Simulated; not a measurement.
Values are calculated unless marked as measured or tabulated.
Species: Cf2+. Configuration: [Rn] 5f10. Code: a radial shooting solver on a logarithmic mesh with Libxc functionals. Model: Dirac Kohn-Sham, Slater X-alpha with alpha = 0.914, spin-unpolarised, spherical densities, finite nucleus; open shells fill j = l - 1/2 first; Fermi nuclear charge, rms radius 5.84 fm (estimated from 0.836 A^(1/3) + 0.57 fm).

Radial electron density D(r) = 4 pi r^2 rho(r):

```
   r/bohr * D(r) (the largest magnitude, 191, reaches the edge; | marks zero)
 0.001233 |           *
 0.001658 |                *
 0.002229 |                      *
 0.002997 |                             *
 0.003998 |                                    *
 0.005375 |                                         *
 0.007226 |                                            *
 0.009715 |                                            *
  0.01296 |                                        *
  0.01742 |                                       *
  0.02342 |                                            *
  0.03149 |                                                    *
    0.042 |                                                      *
  0.05647 |                                               *
  0.07592 |                                              *
   0.1021 |                                                      *
   0.1361 |                                               *
    0.183 |                                   *
   0.2461 |                                       *
   0.3309 |                                *
   0.4448 |                *
   0.5933 |             *
   0.7977 |          *
    1.072 |     *
    1.442 |   *
    1.923 | *
    2.586 *
    3.476 *
    4.674 *
```

D(r) has 4 maxima, at r = 0.00777, 0.0382, 0.108, 0.260 bohr, and minima at 0.0165, 0.0673, 0.189 bohr, inside which lie 2.11, 10.83, 30.35 electrons.

Timing: the run behind this took 0.25 s of wall time on one thread (processor not recorded).
